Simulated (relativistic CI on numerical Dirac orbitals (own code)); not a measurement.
# Cm2+ (5f8) in a crystal field

Calculated by Dirac-Coulomb-Breit CI, KLI orbitals optimised for each configuration, model QED, valence Slater integrals scaled by 0.85, one configuration in a parametric crystal field (own radial code).

Field parameters in Wybourne normalisation. The field is a parameter set, without covalency.

S and J are read from ⟨S²⟩ = S(S + 1) and ⟨J²⟩ = J(J + 1) of each level; they are not fictitious spins.

D3d, B20 = 1250, B40 = -1910, B43 = 1130, B60 = 660, B63 = 190, B66 = -1110 cm⁻¹, the lowest 16 levels:

| E (cm⁻¹) | Degeneracy | Irrep | S | J |
| --- | --- | --- | --- | --- |
| 0.0 | 1 | A1 | 2.79 | 5.99 |
| 2.0 | 1 | A2 | 2.80 | 5.99 |
| 384 | 2 | E | 2.79 | 5.97 |
| 558 | 2 | E | 2.79 | 5.97 |
| 601 | 1 | A1 | 2.79 | 5.98 |
| 773 | 1 | A2 | 2.79 | 5.99 |
| 780 | 2 | E | 2.79 | 6.00 |
| 811 | 2 | E | 2.79 | 6.00 |
| 828 | 1 | A1 | 2.79 | 6.00 |
| 3817 | 1 | A1 | 2.76 | 4.57 |
| 3928 | 2 | E | 2.79 | 4.71 |
| 4261 | 2 | E | 2.82 | 4.83 |
| 4300 | 1 | A2 | 2.81 | 4.81 |
| 4385 | 2 | E | 2.75 | 4.58 |
| 4537 | 2 | E | 2.72 | 4.46 |
| 4538 | 1 | A2 | 2.75 | 4.56 |

D4h, B20 = -1070, B40 = 1990, B44 = -1800, B60 = 1060, B64 = -70 cm⁻¹, the lowest 16 levels:

```csv
E (cm⁻¹),Degeneracy,Irrep,S,J
0.0,1,B1,2.80,5.99
2.7,2,E,2.80,5.99
16.4,1,A1,2.79,5.98
159,1,A2,2.79,5.98
272,2,E,2.79,5.98
326,1,B2,2.79,5.99
392,1,A1,2.79,5.99
421,2,E,2.79,5.98
817,1,B1,2.79,5.99
820,1,B2,2.79,5.99
3748,1,A2,2.84,4.91
3824,2,E,2.84,4.90
3887,1,A1,2.70,4.33
3945,1,B1,2.85,4.93
4007,1,A2,2.73,4.47
4038,1,B2,2.65,4.18
```

The next free-ion level lies 3788 cm⁻¹ above the lowest; the field splits the ground level into components whose J stays near 6 as long as their spread is small against that gap.

Levels of this model without a field, named by their leading LS term: 7F_6 0, 7F_5 3788, 7F_4 3925, 7F_3 6105, 7F_2 6730, 7F_1 7738, 7F_0 7994, 5D_4 13623 cm⁻¹.
